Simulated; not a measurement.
Polarisability of the bohrium ion Bh3+, [Rn] 5f14 6d4, at imaginary frequency. All-electron calculation, scalar-relativistic Kohn-Sham, exchange-only LDA, spin-polarised, spherical densities, finite nucleus; open shells are filled with parallel spins first (spin-orbit coupling, left out, can overturn this in heavy ions); Fermi nuclear charge, rms radius 5.97 fm (estimated from 0.836 A^(1/3) + 0.57 fm). Program: a radial shooting solver on a logarithmic mesh with Libxc functionals. Response by self-consistent Sternheimer equations with the Hartree and adiabatic exchange-only LDA kernel, the relativistic mass of each level held fixed and spin-orbit coupling left out.

| w (hartree) | alpha1(iw) (bohr^3) |
|---|---|
| 0.00266 | 11.16 |
| 0.0143 | 11.15 |
| 0.0360 | 11.11 |
| 0.0697 | 10.99 |
| 0.118 | 10.71 |
| 0.186 | 10.16 |
| 0.280 | 9.253 |
| 0.413 | 8.025 |
| 0.605 | 6.590 |
| 0.892 | 5.081 |
| 1.35 | 3.615 |
| 2.12 | 2.304 |
| 3.59 | 1.253 |
| 6.94 | 0.5195 |
| 17.5 | 0.1221 |

Static values: alpha1 = 11.16 bohr^3 (1.653 angstrom^3; uncoupled 17.53). C6 = 79.04, triple-dipole C9 = 576.9 atomic units. One-pole (London) frequency 4 C6 / (3 alpha1^2) = 0.847 hartree, against 1.144 for minus the highest occupied eigenvalue.

Time and hardware: the calculation behind this took 4.1 s of wall time on one thread (processor not recorded).
